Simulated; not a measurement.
`BB[SiH2]C` + HCl → `C[SiH2]Cl` + `BB` at 400 K and 1 bar (cleavage of the Si–B bond).

Isolated molecules relaxed with PBE0-D4/def2-TZVP; ΔE leaves out vibrations. CBS: MP2 limit from def2 TZ/QZ plus the TZ coupled-cluster correction, frozen cores. This one scheme is used for every species. One conformer a species, not always the lowest.

```tsv
species	CCSD(T)/CBS energy (Eh)	H − E (kJ/mol)	S (J/(mol·K))
`BB[SiH2]C`	-381.47767	258.7	390.8
HCl	-460.38127	29.6	195.4
`C[SiH2]Cl`	-789.97638	169.2	322.9
`BB`	-51.92346	119.9	250.5
```

H − E and S are ideal-gas, rigid-rotor, harmonic terms from PBE0-D4/def2-TZVP, for one conformer and one mirror image of each species. 1 Eh = 2625.50 kJ/mol, R = 8.31446 J/(mol·K).

**Question.** By hand: ΔE, ΔH, ΔS and ΔG.

**Answer.** ΔE = (-789.97638) + (-51.92346) − (-381.47767) − (-460.38127) = -0.04090 Eh = -107.4 kJ/mol. Δ(H − E) = 169.2 + 119.9 − 258.7 − 29.6 = 0.8, so ΔH = -106.6 kJ/mol. ΔS = 322.9 + 250.5 − 390.8 − 195.4 = -12.8 J/(mol·K). ΔG = -106.6 − 400 × (-12.8)/1000 = -101.5 kJ/mol.

**Question.** By hand: the equilibrium constant, and the temperature at which ΔG would vanish if ΔH and ΔS stayed fixed.

**Answer.** log₁₀ K = −ΔG/(RT ln 10) = 13.3. ΔG = 0 at ΔH/ΔS = 8328 K, far beyond where these terms or the molecules hold.

The number of gas molecules stays the same, so ΔS is small and ΔH decides. A doubt of 5 kJ/mol in ΔE shifts log₁₀ K by 0.7 here. Other conformers and mirror images would add mixing entropy, several J/(mol·K) or more a flexible species. Modes under 60 cm⁻¹, often nearly free rotors, make the harmonic entropy too high. These are equilibria of isolated gas molecules and say nothing of rates. Largest T1 diagnostic: 0.013 (customary marks: 0.02 for closed shells, 0.045 for open ones).

Wall-clock times of runs on species here (2 to 12 atoms): PBE0-D4/def2-TZVP relaxation (4 runs), 0.65 s to 1.8 min each; PBE0-D4/def2-TZVP vibrational analysis (4 runs), 1.5 s to 3.5 min each. They ran on 2 threads of Arm Neoverse V1 (where recorded). Some hosts were shared with other jobs. The program was a development build.
